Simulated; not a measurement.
Reactions of `BN(C)CC=C`.

Isolated molecules relaxed with PBE0-D4/def2-TZVP; ΔE leaves out vibrations. CCSD(T)/CBS adds triple-zeta CCSD(T) − MP2 to the extrapolated MP2 energy (def2 sets, frozen cores). This one scheme is used for every species, atoms too. For atomizations the MP2-based limit and the directly extrapolated one differ by several kJ/mol either way, and by 10 to 25 for some Ge, Se and Sn compounds, so smaller differences from it don't rank the levels. Functionals use def2-TZVPP. Open shells (•) are unrestricted, without spin–orbit coupling. Spin–orbit coupling would lower the free atoms: a little for B, C. Each species was taken in one conformer, which may not be the lowest.

| reaction | r2SCAN-D4 (kJ/mol) | MP2/CBS(def2) (kJ/mol) | PBE-D4 (kJ/mol) | CCSD(T)/CBS(def2) (kJ/mol) |
| --- | --- | --- | --- | --- |
| `BN(C)CC=C` → `BNCC=C` + `[CH2]` (triplet) | 388 | 425 | 417 | 412 |
| `BN(C)CC=C` → `BN(C)C=C` + `[CH2]` (triplet) | 386 | 425 | 415 | 415 |
| `BN(C)CC=C` → `BN(C=C)CC` | -28 | -26 | -27 | -24 |
| `BN(C)CC=C` + H₂ → `BN(C)C` + ethylene | -44 | -39 | -42 | -46 |
| `BN(C)CC=C` → B• + 4 C• + 10 H• + N• | 6382 | 6432 | 6514 | 6355 |
| `BN(C)CC=C` + HCl → `C=CCCl` + `BNC` | 0 | 5 | -1 | 4 |
| `BN(C)CC=C` + `C=CCS` → `C=CCSC=C` + `BN(C)C` | -12 | -8 | -14 | -3 |
| `BN(C)CC=C` + `C[SiH2]N` → `C=CN[SiH2]C` + `BN(C)C` | -1 | 11 | -3 | 11 |
| `BN(C)CC=C` + `C1N[SiH2]1` → `CN1C[SiH2]1` + `BNCC=C` | 1 | 3 | -1 | 3 |
| `BN(C)CC=C` + BH₃ → `BCN(B)C` + ethylene | -32 | -23 | -33 | -26 |

Largest T1 diagnostic: 0.014, for B•.

Wall times of runs on species here (2 to 16 atoms): PBE-D4/def2-TZVPP single point (19 runs), 0.1 to 6.5 s each on 2 to 4 threads, plus one NVIDIA H100 GPU for 2 of the runs; PBE0-D4/def2-TZVP vibrational analysis (16 runs), 0.15 s to 5.9 min each on 2 to 4 threads. They ran on various AMD EPYC, Arm Neoverse and Intel Xeon processors (where recorded). Some hosts and some GPUs were shared with other jobs. The program was a development build.
